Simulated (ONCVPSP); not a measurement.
## Logarithmic derivatives: silver, ONCV

| Item | Value |
| --- | --- |
| Element | silver (Ag) |
| Generator | ONCVPSP 4.0.1 |
| Type | optimised norm-conserving Vanderbilt (ONCV) |
| Functional | LDA (Perdew-Wang 92) |
| Relativity | scalar-relativistic |
| Frozen core | [Ar] 3d10 |
| Valence charge | 19 |
| Reference configuration | 4s2 4p6 4d10 5s0.75 5p0.25 |
| Partial waves | 4s+5s: rc 1.80 bohr, ncon 4, nbas 8, qcut 7.7 1/bohr, 2 projectors; 4p+5p: rc 2.00 bohr, ncon 4, nbas 7, qcut 6.9 1/bohr, 2 projectors; 4d: rc 1.95 bohr, ncon 4, nbas 8, qcut 7.7 1/bohr, 2 projectors, debl 2.1 Ha |
| Local potential | polynomial inside 1.45 bohr (lpopt 4, dvloc0 0 Ha) |
| Core correction | none |

The phase is arctan(r·R′/R) of the radial function R(r), unwrapped; energies in Ha, scanned from -5 to 5 Ha. A pole is an energy at which the radial function vanishes at the test radius. The pseudo phase is shifted by a multiple of π to meet the all-electron one at the reference energy, and phase errors are pseudo minus all-electron; the curves can meet again beyond the range given. Levels narrower than the energy grid can be missing from the lists of poles.

| channel | radius (bohr) | reference energy (Ha) | poles, all-electron | poles, pseudo | unbroken range about the reference energy with phases within 0.05 rad | phase error 1 Ha above the reference energy (rad) |
| --- | --- | --- | --- | --- | --- | --- |
| s | 1.83 | -0.19 | -3.40, 4.01 | -3.40, 3.85 | the whole range | -0.002 |
| p | 2.04 | -0.04 | -2.08, 3.52 | -2.08, 3.20 | below 3.8 | -0.006 |
| d | 1.98 | -0.30 | 0.12 | 0.12 | the whole range | +0.000 |

Phases in the p channel:

| E (Ha) | all-electron | pseudo |
| --- | --- | --- |
| -4.96 | 1.369 | 1.369 |
| -4.48 | 1.353 | 1.353 |
| -4.00 | 1.332 | 1.331 |
| -3.52 | 1.301 | 1.300 |
| -3.04 | 1.246 | 1.245 |
| -2.56 | 1.054 | 1.054 |
| -2.08 | -1.568 | -1.569 |
| -1.60 | -1.814 | -1.815 |
| -1.12 | -1.926 | -1.927 |
| -0.64 | -2.071 | -2.071 |
| -0.16 | -2.352 | -2.352 |
| 0.32 | -3.027 | -3.028 |
| 0.80 | -3.896 | -3.901 |
| 1.28 | -4.299 | -4.306 |
| 1.76 | -4.476 | -4.485 |
| 2.24 | -4.573 | -4.586 |
| 2.72 | -4.637 | -4.655 |
| 3.20 | -4.685 | -4.712 |
| 3.68 | -4.726 | -4.770 |
| 4.16 | -4.764 | -4.845 |
| 4.64 | -4.806 | -4.986 |

Time and hardware: the ONCVPSP run behind this took 5.2 s of wall time on one thread (processor not recorded).
